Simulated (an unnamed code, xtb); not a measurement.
One start, two levels: SnF3Cl, start shape: seesaw, trans Cl/F.

```xyz
5

Sn     0.3031    -0.2602    -0.0185
Cl     1.0435     1.3094     1.6335
F     -0.2990    -1.5366    -1.3621
F      0.2003     1.1734    -1.3343
F     -1.2479    -0.6861     1.0813
```
Charge 0, spin multiplicity 1.

With GFN2-xTB in xtb the first stationary point (minimum) lies 13.7 kcal/mol below the start; the intended bonds are there, in a shape that is tetrahedral; point group C3v.

Question: What does PBE0-D3(BJ)/def2-TZVP with def2 ECPs, restricted in the unnamed code give from the same start?

Answer: The same connectivity: the first stationary point (minimum) lies 37.4 kcal/mol below the start; the intended bonds are there, in a shape that is tetrahedral; point group C3v.
Bonds (Å): Sn1–Cl2 2.262, Sn1–F3 1.882, Sn1–F4 1.882, Sn1–F5 1.882; angles (°): Cl2–Sn1–F3 111.7, Cl2–Sn1–F4 111.7, Cl2–Sn1–F5 111.7, F3–Sn1–F4 107.2, F3–Sn1–F5 107.2, F4–Sn1–F5 107.2.  Bonds are judged by distance (1.2 times the sum of covalent radii, 1.32 for bridging hydrogen, 1.5 where pieces are held stiffly; atoms across a flat four-ring of two O, N, S or halogen bridges, and doubly bridged s-block atoms, are not joined).
